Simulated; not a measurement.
Results of a calculation; reference values are marked as such.
Md3+, 98 electrons, occupied as [Rn] 5f12 (the NIST ground configuration).

Level of theory: Dirac Kohn-Sham, BLYP, spin-unpolarised, spherical densities, point nucleus; open shells are shared between the two j in proportion to 2j + 1 (a radial shooting solver on a logarithmic mesh with Libxc functionals).

Energy parts (Ry):
| part | energy |
|---|---|
| total | -71715.6190 |
| kinetic | 93778.2774 |
| electron-nucleus | -190496.4227 |
| Hartree | 26149.1919 |
| exchange-correlation | -1146.6656 |

Orbitals (lengths in bohr, moments of r in powers of bohr; <r^-3> diverges for s and p1/2):
1s1/2: occ. 2; eigenvalue (Ry) -10751.70
2s1/2: occ. 2; eigenvalue (Ry) -2084.657
2p1/2: occ. 2; eigenvalue (Ry) -2014.641
2p3/2: occ. 4; eigenvalue (Ry) -1561.043; <r^-3> 49880
3s1/2: occ. 2; eigenvalue (Ry) -542.7771
3p1/2: occ. 2; eigenvalue (Ry) -511.2405
3p3/2: occ. 4; eigenvalue (Ry) -404.1672; <r^-3> 12900
3d3/2: occ. 4; eigenvalue (Ry) -356.7114; <r^-3> 2318
3d5/2: occ. 6; eigenvalue (Ry) -336.3521; <r^-3> 1678
4s1/2: occ. 2; eigenvalue (Ry) -146.9828
4p1/2: occ. 2; eigenvalue (Ry) -132.4525
4p3/2: occ. 4; eigenvalue (Ry) -103.2530; <r^-3> 3584
4d3/2: occ. 4; eigenvalue (Ry) -80.94518; <r^-3> 616.7
4d5/2: occ. 6; eigenvalue (Ry) -75.80560; <r^-3> 432.9
4f5/2: occ. 6; eigenvalue (Ry) -46.40489; <r^-3> 112.8
4f7/2: occ. 8; eigenvalue (Ry) -44.96860; <r^-3> 104.2
5s1/2: occ. 2; eigenvalue (Ry) -35.57878
5p1/2: occ. 2; eigenvalue (Ry) -29.57199
5p3/2: occ. 4; eigenvalue (Ry) -21.92928; <r^-3> 931.6
5d3/2: occ. 4; eigenvalue (Ry) -13.29594; <r^-3> 138.1
5d5/2: occ. 6; eigenvalue (Ry) -12.17051; <r^-3> 94.92
6s1/2: occ. 2; eigenvalue (Ry) -6.70627
6p1/2: occ. 2; eigenvalue (Ry) -4.89193
6p3/2: occ. 4; eigenvalue (Ry) -3.66678; <r^-3> 138.8
5f5/2: occ. 5.14286; eigenvalue (Ry) -2.68190; <r^-3> 13.81
5f7/2: occ. 6.85714; eigenvalue (Ry) -2.51506; <r^-3> 12.32

The highest occupied level is 5f7/2 at -34.219 eV. The density falls to 0.001 e/bohr^3 at r = 3.31 bohr.

Cost: the run behind this took 0.3 s (wall time) on one thread (processor not recorded).
